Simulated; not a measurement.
```yaml
crystal:
  periodic: [false, false, false]
  atoms:
    - {symbol: C, position_ang: [-1.198163, 1.969595, -1.853085]}
    - {symbol: N, position_ang: [-1.223819, 0.897605, -0.888587]}
    - {symbol: C, position_ang: [-2.511708, 0.728642, -0.273784]}
    - {symbol: Ti, position_ang: [0.365632, -0.094932, -0.606650]}
    - {symbol: O, position_ang: [1.293786, -0.340618, -2.165068]}
    - {symbol: N, position_ang: [1.404806, 0.845697, 0.662591]}
    - {symbol: C, position_ang: [2.806435, 0.524284, 0.770079]}
    - {symbol: C, position_ang: [1.012458, 1.927721, 1.523896]}
    - {symbol: N, position_ang: [-0.141197, -1.709275, 0.236699]}
    - {symbol: C, position_ang: [-0.911449, -2.620583, -0.573502]}
    - {symbol: C, position_ang: [0.128979, -2.217703, 1.552668]}
    - {symbol: H, position_ang: [-1.428221, 2.938757, -1.385485]}
    - {symbol: H, position_ang: [-1.931919, 1.809767, -2.657456]}
    - {symbol: H, position_ang: [-0.212147, 2.050501, -2.319268]}
    - {symbol: H, position_ang: [-2.492648, -0.103333, 0.431945]}
    - {symbol: H, position_ang: [-2.817699, 1.631919, 0.276411]}
    - {symbol: H, position_ang: [-3.295518, 0.528355, -1.020710]}
    - {symbol: H, position_ang: [1.536940, -1.055077, -2.749769]}
    - {symbol: H, position_ang: [3.067112, 0.193264, 1.786677]}
    - {symbol: H, position_ang: [3.441432, 1.390644, 0.532538]}
    - {symbol: H, position_ang: [3.075751, -0.279898, 0.079705]}
    - {symbol: H, position_ang: [-0.047375, 2.151481, 1.396235]}
    - {symbol: H, position_ang: [1.584576, 2.843469, 1.309807]}
    - {symbol: H, position_ang: [1.184518, 1.681017, 2.582685]}
    - {symbol: H, position_ang: [-1.110741, -2.192199, -1.562059]}
    - {symbol: H, position_ang: [-1.886470, -2.844796, -0.115229]}
    - {symbol: H, position_ang: [-0.390029, -3.577533, -0.724983]}
    - {symbol: H, position_ang: [0.715221, -1.496547, 2.122934]}
    - {symbol: H, position_ang: [0.687899, -3.165237, 1.515996]}
    - {symbol: H, position_ang: [-0.801840, -2.415385, 2.106172]}
basis:
  gaussian: {orbitals: cc-pVDZ, nuclear_model: gaussian}
hamiltonian: {xc: {name: RPBE}, dispersion: d4, pseudopotentials: {relativity: none}}
charge: 1
output: {forces: true}
```

```sh
$ dft run in.yaml --threads 11 --pin off --events-out ev --progress --plain --max-ram 174080MiB --backend cuda --devices 0, --max-vram 75GiB
```

Q: How does the program answer? (An estimate is asked.)

A: the program gave: The program refused the input.
```
Error: YAML parse error: error: line 37 column 1: unknown field `charge`, expected one of crystal, accuracy, basis, kpoints, hamiltonian, magnetization, projection, total_charge, correlation, batch, efield, external_charges, scf, relax, neb, saddle, md, ramp, phonons, dielectric, real_time, elastic, magnetic_configurations, gw, evaluate, workflow, output, checkpoint, execution
35 |   gaussian: {orbitals: cc-pVDZ, nuclear_model: gaussian}
36 | hamiltonian: {xc: {name: RPBE}, dispersion: d4, pseudopotentials:…
37 | charge: 1
38 | output: {forces: true}
```
